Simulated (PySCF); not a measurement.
Compound: C6H13OP.
Numbering: `[CH3:1][C:2]([CH3:3])=[P:4][CH2:5][CH2:6][CH2:7][OH:8]` (hydrogens: H9, H10, H11 on C1; H12, H13, H14 on C3; H15, H16 on C5; H17, H18 on C6; H19, H20 on C7; H21 on O8)

The same species was optimised twice, with GFN2-xTB and with PBE0-D3(BJ)/def2-SVP (PySCF), and the same property calculations (PySCF, gas phase) were run on both structures.

| coordinate | GFN2-xTB | PBE0-D3(BJ)/def2-SVP | change |
| --- | --- | --- | --- |
| C6–C7 (Å) | 1.528 | 1.520 | -0.008 |
| P4–C5 (Å) | 1.878 | 1.871 | -0.007 |
| C7–O8 (Å) | 1.406 | 1.401 | -0.005 |
| C5–C6 (Å) | 1.527 | 1.531 | +0.004 |
| C2–C3 (Å) | 1.501 | 1.504 | +0.003 |
| C2=P4 (Å) | 1.685 | 1.687 | +0.002 |
| C1–C2 (Å) | 1.499 | 1.501 | +0.002 |
| C5–C6–C7 (°) | 110.8 | 113.9 | +3.1 |
| C6–C7–O8 (°) | 112.1 | 113.9 | +1.8 |
| P4–C5–C6 (°) | 113.4 | 115.2 | +1.8 |
| C3–C2–P4 (°) | 127.9 | 127.0 | -0.9 |
| C1–C2–C3 (°) | 114.9 | 115.6 | +0.7 |
| C2–P4–C5 (°) | 102.7 | 103.3 | +0.6 |
| C1–C2–P4 (°) | 117.2 | 117.4 | +0.2 |
| C2–P4–C5–C6 (°) | 88 | 82 | -6 |
| P4–C5–C6–C7 (°) | 61 | 70 | +9 |
| C5–C6–C7–O8 (°) | -58 | -55 | +3 |

Rotational constants: A = 2812, B = 1029, C = 906.2 MHz (GFN2-xTB) against A = 2819, B = 964.1, C = 860.4 MHz (PBE0-D3(BJ)/def2-SVP). Point groups within 0.08 Å: C1 and C1.

On the GFN2-xTB structure: HOMO (eV) -6.10 [PBE0/pcSseg-1]; LUMO (eV) -0.65 [PBE0/pcSseg-1]; dipole (D) 2.95 [PBE0/pcSseg-1]; GIAO shielding of C1 (ppm) 153.3 [PBE0/pcSseg-1]; GIAO shielding of C2 (ppm) -6.7 [PBE0/pcSseg-1]; GIAO shielding of C3 (ppm) 161.6 [PBE0/pcSseg-1]; GIAO shielding of P4 (ppm) 51.2 [PBE0/pcSseg-1]; GIAO shielding of C5 (ppm) 154.9 [PBE0/pcSseg-1]; GIAO shielding of C6 (ppm) 149.2 [PBE0/pcSseg-1]; GIAO shielding of C7 (ppm) 118.1 [PBE0/pcSseg-1]; GIAO shielding of O8 (ppm) 259.9 [PBE0/pcSseg-1].

What do these properties become on the PBE0-D3(BJ)/def2-SVP structure?

```json
{"property": "HOMO (eV)", "level": "PBE0/pcSseg-1", "on GFN2-xTB": "-6.10", "on PBE0-D3(BJ)/def2-SVP": "-6.42", "change": "-0.32"}
{"property": "LUMO (eV)", "level": "PBE0/pcSseg-1", "on GFN2-xTB": "-0.65", "on PBE0-D3(BJ)/def2-SVP": "-1.03", "change": "-0.38"}
{"property": "dipole (D)", "level": "PBE0/pcSseg-1", "on GFN2-xTB": "2.95", "on PBE0-D3(BJ)/def2-SVP": "3.14", "change": "+0.19"}
{"property": "energy, GFN2-xTB geometry as zero (kcal/mol)", "level": "PBE0/pcSseg-1", "on GFN2-xTB": "0.0", "on PBE0-D3(BJ)/def2-SVP": "-2.0", "change": "-2.0"}
{"property": "GIAO shielding of C1 (ppm)", "level": "PBE0/pcSseg-1", "on GFN2-xTB": "153.3", "on PBE0-D3(BJ)/def2-SVP": "151.2", "change": "-2.1"}
{"property": "GIAO shielding of C2 (ppm)", "level": "PBE0/pcSseg-1", "on GFN2-xTB": "-6.7", "on PBE0-D3(BJ)/def2-SVP": "-20.6", "change": "-13.9"}
{"property": "GIAO shielding of C3 (ppm)", "level": "PBE0/pcSseg-1", "on GFN2-xTB": "161.6", "on PBE0-D3(BJ)/def2-SVP": "159.1", "change": "-2.5"}
{"property": "GIAO shielding of P4 (ppm)", "level": "PBE0/pcSseg-1", "on GFN2-xTB": "51.2", "on PBE0-D3(BJ)/def2-SVP": "43.2", "change": "-8.0"}
{"property": "GIAO shielding of C5 (ppm)", "level": "PBE0/pcSseg-1", "on GFN2-xTB": "154.9", "on PBE0-D3(BJ)/def2-SVP": "154.8", "change": "-0.1"}
{"property": "GIAO shielding of C6 (ppm)", "level": "PBE0/pcSseg-1", "on GFN2-xTB": "149.2", "on PBE0-D3(BJ)/def2-SVP": "148.3", "change": "-0.9"}
{"property": "GIAO shielding of C7 (ppm)", "level": "PBE0/pcSseg-1", "on GFN2-xTB": "118.1", "on PBE0-D3(BJ)/def2-SVP": "118.2", "change": "+0.1"}
{"property": "GIAO shielding of O8 (ppm)", "level": "PBE0/pcSseg-1", "on GFN2-xTB": "259.9", "on PBE0-D3(BJ)/def2-SVP": "272.9", "change": "+13.0"}
```

The heavy atoms differ by 0.125 Å rms after alignment. Among bonds between heavy atoms P4–C5 and C6–C7 change most and about equally (-0.008 to -0.007 Å). Changes are differences of the printed values. Neither structure is proved a minimum here.

The values belong to the conformer `[CH3:1][C:2]([CH3:3])=[P:4][CH2:5][CH2:6][CH2:7][OH:8]`: C2–P4–C5–C6 82°, P4–C5–C6–C7 70°, C5–C6–C7–O8 -55°, H–O8–C7–C6 -53°.

Wall times with 21 atoms in the input: PBE0/pcSseg-1 NMR shielding (2 runs), 36 to 48 s each; PBE0-D3(BJ)/def2-SVP geometry optimisation, 2.2 min. They ran on one thread of Arm Neoverse V1 or Intel Xeon Platinum 8375C. The times give a sense of scale, and aren't a controlled comparison. The hosts were shared with other jobs, which can slow a run.
